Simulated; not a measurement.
All-electron calculation, Dirac Kohn-Sham, PBE, spin-unpolarised, spherical densities, finite nucleus; open shells fill j = l - 1/2 first; Fermi nuclear charge, rms radius of each element as measured or else 0.836 A^(1/3) + 0.57 fm. Program: a radial shooting solver on a logarithmic mesh with Libxc functionals. Each species is in its NIST ground configuration. Rank Db, Rf, Hs, Bh, Sg by mean radius of the outermost orbital (bohr), largest first.

Answer. Rf 3.32, Db 3.17, Sg 3.04, Bh 2.92, Hs 2.81.

Run times: 10 timed runs behind this took 0.21 to 0.23 s of wall time each (median 0.21 s), on one thread (processor not recorded).
